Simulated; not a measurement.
Level of theory: frozen-core SC-NEVPT2@CASSCF(6e,6o)/cc-pVTZ // PBE0-D3(BJ)/def2-TZVP.

Input:
```yaml
crystal:
  periodic: [false, false, false]
  atoms:
    - { symbol: Si, position_ang: [-0.986282, 0.318648, -0.401762] }
    - { symbol: C, position_ang: [0.508384, -0.787422, -0.434677] }
    - { symbol: S, position_ang: [1.942046, -0.090445, -0.196383] }
    - { symbol: H, position_ang: [-1.863499, -0.222544, 0.668613] }
    - { symbol: H, position_ang: [-1.645058, 0.14358, -1.722153] }
    - { symbol: H, position_ang: [-0.775843, 1.778419, -0.158797] }
    - { symbol: H, position_ang: [2.820243, -1.14024, -0.277025] }
basis:
  gaussian: { orbitals: cc-pVTZ }
correlation:
  method: sc_nevpt2
  active_space: { window: { electrons: 6, orbitals: 6 } }
```

Output:

```
WARN dft: RAYON_NUM_THREADS=2 ignored (pool sized by the plan → 2); use --threads N
Functional definition: HF
880 factors; integrals over basis functions are off by at most 1.2e-3 eV
mean field evaluation 1: about -19769.6668 eV, gradient 2.0e1 eV
mean field evaluation 2: about -19769.9105 eV, gradient 2.0e1 eV
mean field evaluation 4: about -19771.7368 eV, gradient 3.9e0 eV
mean field evaluation 8: about -19771.8265 eV, gradient 3.8e-1 eV
mean field evaluation 16: about -19771.8285 eV, gradient 1.6e-6 eV
mean field -19771.82852752 eV, -726.6012965597 hartree, gradient 1.6e-6 eV, S^2 0.000000; 0 other end points of the search recorded, 0 dependent functions left out; unrestricted orbitals would lower it
reference -19771.82852752 eV, -726.6012965597 hartree; 20, 20 occupied and 134, 134 virtual orbitals, 880 factors
state -19773.57482675 eV, -726.6654718725 hartree
state -19773.57482675 eV, -726.6654718725 hartree; corrected -19783.78945940 eV, -727.0408526990 hartree
Total energy: -19783.78945940 eV, -727.0408526990 hartree
```
